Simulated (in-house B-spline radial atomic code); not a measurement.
Inner levels of rutherfordium as electrons are removed. A shift is the extra binding of the orbital against the neutral atom ([Rn] 5f14 6d2 7s2). Computed with an all-electron radial atomic-structure program (B-spline basis): non-relativistic Hartree-Fock, average of the configuration, point nuclei.

For ions that NIST doesn't list, the configuration is carried over from the isoelectronic series.

This level leaves out relativity, spin-orbit splitting included, which matters for heavy ions.

| ion | configuration | shift of 3d (eV) | shift of 4f (eV) | shift of 2s (eV) | radius of 3d (bohr) | radius of 4f (bohr) | radius of 2s (bohr) | Σ<r²> (bohr²) | change of density at nucleus (bohr⁻³) |
| --- | --- | --- | --- | --- | --- | --- | --- | --- | --- |
| Rf46+ | [Kr] 4d10 4f12 | 1777.58 | 1679.28 | 1810.91 | 0.12117 | 0.26586 | 0.060477 | 3.1247 | -1123.56 |
| Rf47+ | [Kr] 4d10 4f11 | ? | ? | ? | ? | ? | ? | ? | ? |
| Rf48+ | [Kr] 4d10 4f10 | 1971.62 | 1846.33 | 2008.1 | 0.121 | 0.26179 | 0.060479 | 2.9017 | -967.99 |
| Rf49+ | [Kr] 4d10 4f9 | 2070.59 | 1931.36 | 2108.85 | 0.12091 | 0.25981 | 0.06048 | 2.7948 | -887.28 |
| Rf50+ | [Kr] 4d10 4f8 | ? | ? | ? | ? | ? | ? | ? | ? |
| Rf51+ | [Kr] 4d10 4f7 | 2272.4 | 2104.39 | 2314.65 | 0.12073 | 0.25597 | 0.060482 | 2.5899 | -720.01 |
| Rf52+ | [Kr] 4d10 4f6 | 2375.23 | 2192.39 | 2419.68 | 0.12063 | 0.2541 | 0.060483 | 2.4916 | -633.45 |
| Rf53+ | [Kr] 4d10 4f5 | 2479.32 | 2281.37 | 2526.15 | 0.12053 | 0.25227 | 0.060485 | 2.3959 | -544.94 |
| Rf54+ | [Kr] 4d10 4f4 | 2584.68 | 2371.33 | 2634.03 | 0.12042 | 0.25047 | 0.060486 | 2.3027 | -454.48 |
| Rf55+ | [Kr] 4d10 4f3 | ? | ? | ? | ? | ? | ? | ? | ? |
| Rf56+ | [Kr] 4d10 4f2 | 2799.16 | 2554.17 | 2854.03 | 0.1202 | 0.24696 | 0.060487 | 2.1235 | -267.71 |
| Rf57+ | [Kr] 4d10 4f1 | 2908.26 | 2647.05 | 2966.16 | 0.12009 | 0.24525 | 0.060488 | 2.0374 | -171.4 |

(1) Fill in the row of Rf47+.

(2) Fill in the row of Rf50+.

(3) Fill in the row of Rf55+.

## Answers

(1) shift of 3d (eV): 1873.95; shift of 4f (eV): 1762.3; shift of 2s (eV): 1908.78; radius of 3d (bohr): 0.12109; radius of 4f (bohr): 0.26381; radius of 2s (bohr): 0.060478; Σ<r²> (bohr²): 3.0116; change of density at nucleus (bohr⁻³): -1046.74.

(2) shift of 3d (eV): 2170.86; shift of 4f (eV): 2017.38; shift of 2s (eV): 2211.03; radius of 3d (bohr): 0.12082; radius of 4f (bohr): 0.25787; radius of 2s (bohr): 0.060481; Σ<r²> (bohr²): 2.6909; change of density at nucleus (bohr⁻³): -804.63.

(3) shift of 3d (eV): 2691.29; shift of 4f (eV): 2462.26; shift of 2s (eV): 2743.32; radius of 3d (bohr): 0.12031; radius of 4f (bohr): 0.2487; radius of 2s (bohr): 0.060487; Σ<r²> (bohr²): 2.2119; change of density at nucleus (bohr⁻³): -362.06.

Timing: 13 timed runs behind this took 0.05 to 0.19 s of wall time each (median 0.08 s), on one thread (processor not recorded).
